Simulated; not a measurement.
Values are calculated unless marked as measured or tabulated.
The mean radii <r> (bohr) of the occupied orbitals of an atom or ion are listed with their occupations. Code: a radial shooting solver on a logarithmic mesh with Libxc functionals. Model: Dirac Kohn-Sham, LDA (Slater exchange, Perdew-Zunger correlation), spin-unpolarised, spherical densities, point nucleus.

orbital  occ.      <r>
1s1/2       2  0.01045
2s1/2       2  0.04299
2p1/2       2  0.03383
2p3/2       4  0.04656
3s1/2       2   0.1135
3p1/2       2   0.1056
3p3/2       4   0.1283
3d3/2       4   0.1095
3d5/2       6   0.1158
4s1/2       2   0.2440
4p1/2       2   0.2404
4p3/2       4   0.2825
4d3/2       4   0.2743
4d5/2       6   0.2857
4f5/2       6   0.2656
4f7/2       8   0.2709
5s1/2       2   0.4864
5p1/2       2   0.4973
5p3/2       4   0.5825
5d3/2       4   0.6224
5d5/2       6   0.6492
6s1/2       2    1.023
6p1/2       2    1.106
5f5/2       6   0.7918
5f7/2       8   0.8121
6p3/2       4    1.341
6d3/2       4    1.721

Name the element and its charge. Open shells, if any, fill j = l - 1/2 first.

Answer. Z = 108, hassium, charge +4: Hs4+ in [Rn] 5f14 6d4. The 1s radius gives Z: for a bare nucleus <r> = (2 gamma + 1)/(2Z) with gamma = sqrt(1 - (Z/c)^2), 0.01033 bohr for Z = 108, and screening makes it slightly larger (0.01045 here). The occupations add up to 104, and the charge is Z minus that.

Timing: the run behind this took 0.28 s on one thread (processor not recorded).
